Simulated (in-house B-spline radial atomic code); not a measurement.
The outermost shell (largest non-relativistic mean radius) with and without relativity; Dirac values are averaged over j. Computed with an all-electron radial atomic-structure program (B-spline basis): non-relativistic Hartree-Fock and Dirac-Hartree-Fock, averages of the configuration (point nuclei without relativity, finite nuclei with it).

| ion | configuration | outermost shell | radius non-relativistic (bohr) | radius Dirac (bohr) | radius change (%) | level non-relativistic (eV) | level Dirac (eV) | spin-orbit splitting (eV) |
| --- | --- | --- | --- | --- | --- | --- | --- | --- |
| B3+ | 1s2 | 1s | 0.32449 | 0.32436 | -0.039967 | -259.650 | -259.73 | - |
| N3+ | [He] 2s2 | ? | ? | ? | ? | ? | ? | ? |
| V3+ | [Ar] 3d2 | ? | ? | ? | ? | ? | ? | ? |
| Xe3+ | [Kr] 4d10 5s2 5p3 | 5p | 2.0502 | 2.0259 | -1.1846 | -41.528 | -41.842 | 1.7119 |
| Ce3+ | [Xe] 4f1 | 5p | 1.7511 | 1.725 | -1.4863 | -51.188 | -51.775 | 3.0737 |
| Pm3+ | [Xe] 4f4 | 5p | 1.6573 | 1.6241 | -2.0064 | -54.166 | -55.166 | 3.8673 |
| Pu3+ | [Rn] 5f5 | 6p | 1.809 | 1.7065 | -5.6665 | -50.763 | -54.447 | 11.626 |

**Question.** Fill in the row of N3+.

**Answer.** outermost shell: 2s; radius non-relativistic (bohr): 1.112; radius Dirac (bohr): 1.1112; radius change (%): -0.071456; level non-relativistic (eV): -75.287; level Dirac (eV): -75.335.

**Question.** Fill in the row of V3+.

**Answer.** outermost shell: 3d; radius non-relativistic (bohr): 1.1635; radius Dirac (bohr): 1.168; radius change (%): 0.39192; level non-relativistic (eV): -46.080; level Dirac (eV): -45.83; spin-orbit splitting (eV): 0.072111.

**Question.** Which member changes most?

**Answer.** Plutonium (Pu3+): its 6p shell contracts by 5.7 %.

Cost: 14 timed runs behind this took 0.02 to 2.2 s of wall time each (median 0.19 s), on one thread (processor not recorded).
